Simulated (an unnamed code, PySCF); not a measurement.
PySCF was given this input:
```python
from pyscf import gto, scf, dft

mol = gto.M(
    atom='''
Si    2.24286920    0.31640815    0.20223924
Si    0.02654797   -0.32547507   -0.38418334
Si   -2.26815250   -0.00640050    0.16484820
H     2.92330203   -0.88950342    0.68284454
H     2.11298614    1.32161725    1.26122723
H     2.87288070    0.87449183   -0.99767030
H     0.10370876   -1.27032347   -1.51342196
H    -2.89815422   -1.32641475    0.26338680
H    -2.84448372    0.80953320   -0.90758878
H    -2.28794488    0.69714313    1.45056519
''',
    basis='def2-svp',
    charge=1,
    verbose=3,
)

mf = dft.RKS(mol)
mf.xc = 'pbe'
mf.grids.atom_grid = (99, 590)
mf.grids.prune = None
mf.kernel()
```

Question: Convert this to an input for the unnamed code.

Answer: This is not unique; one that fits is 
Unnamed-code input:
```yaml
crystal:
  periodic: [false, false, false]
  atoms:
    - {symbol: Si, position_ang: [2.24286920, 0.31640815, 0.20223924]}
    - {symbol: Si, position_ang: [0.02654797, -0.32547507, -0.38418334]}
    - {symbol: Si, position_ang: [-2.26815250, -0.00640050, 0.16484820]}
    - {symbol: H, position_ang: [2.92330203, -0.88950342, 0.68284454]}
    - {symbol: H, position_ang: [2.11298614, 1.32161725, 1.26122723]}
    - {symbol: H, position_ang: [2.87288070, 0.87449183, -0.99767030]}
    - {symbol: H, position_ang: [0.10370876, -1.27032347, -1.51342196]}
    - {symbol: H, position_ang: [-2.89815422, -1.32641475, 0.26338680]}
    - {symbol: H, position_ang: [-2.84448372, 0.80953320, -0.90758878]}
    - {symbol: H, position_ang: [-2.28794488, 0.69714313, 1.45056519]}
basis:
  gaussian:
    orbitals: def2-SVP
hamiltonian:
  xc: pbe
total_charge: 1
accuracy: high
```

Both were run: PySCF gave -871.604745 Eh and the unnamed code -871.604745 Eh, 0.000 mEh apart.
